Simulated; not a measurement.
Results of a calculation; reference values are marked as such.
All-electron atom: Np in [Hg] 5f4 6p5.5 6d1.5 7s2 (fractional occupations, a model configuration).

Code: a radial shooting solver on a logarithmic mesh with Libxc functionals. Model: Dirac Kohn-Sham, PBE, spin-unpolarised, spherical densities, finite nucleus; open shells fill j = l - 1/2 first; Fermi nuclear charge, rms radius 5.7436 fm.

Energy parts (hartree):
| part | energy |
|---|---|
| total | -28859.7395 |
| kinetic | 35497.0464 |
| electron-nucleus | -74614.0701 |
| Hartree | 10745.3214 |
| exchange-correlation | -488.0372 |

Orbitals (lengths in bohr, moments of r in powers of bohr; <r^-3> diverges for s and p1/2):
orbital	occ.	eigenvalue (hartree)	<r^-3>	<r^2>
1s1/2	2	-4363.456	-	0.0002542
2s1/2	2	-818.3871	-	0.003737
2p1/2	2	-790.3101	-	0.002565
2p3/2	4	-641.8937	36750	0.003729
3s1/2	2	-207.3676	-	0.02417
3p1/2	2	-194.3960	-	0.02167
3p3/2	4	-160.1042	9159	0.02778
3d3/2	4	-139.3138	1632	0.02081
3d5/2	6	-132.3953	1248	0.02244
4s1/2	2	-53.21905	-	0.1119
4p1/2	2	-47.31561	-	0.1113
4p3/2	4	-38.32683	2430	0.1386
4d3/2	4	-28.86211	407.0	0.1377
4d5/2	6	-27.21368	302.8	0.1463
4f5/2	6	-14.77031	75.20	0.1392
4f7/2	8	-14.33672	70.28	0.1434
5s1/2	2	-11.91723	-	0.4781
5p1/2	2	-9.60083	-	0.5181
5p3/2	4	-7.44696	580.0	0.6453
5d3/2	4	-4.03806	80.61	0.8143
5d5/2	6	-3.71745	59.10	0.8689
6s1/2	2	-1.84275	-	2.314
6p1/2	2	-1.16709	-	2.903
6p3/2	3.5	-0.81304	90.82	3.852
5f5/2	4	-0.19238	6.556	2.388
7s1/2	2	-0.16256	-	17.71
5f7/2	0	-0.15677	5.925	2.576
6d3/2	1.5	-0.10455	5.320	11.08
6d5/2	0	-0.08449	3.555	12.83
7p1/2	0	-0.06014	-	31.91
7p3/2	0	-0.03744	5.617	45.22

The highest occupied level is 6d3/2 at -2.845 eV. The configuration is held as typed, so some empty levels lie below it. Summed over all electrons, <r^2> = 103.4 bohr^2, which gives a Langevin (diamagnetic) susceptibility term of -81.9 x 10^-6 cm^3/mol.

Cost: the calculation behind this took 0.18 s of wall time on one thread (processor not recorded).
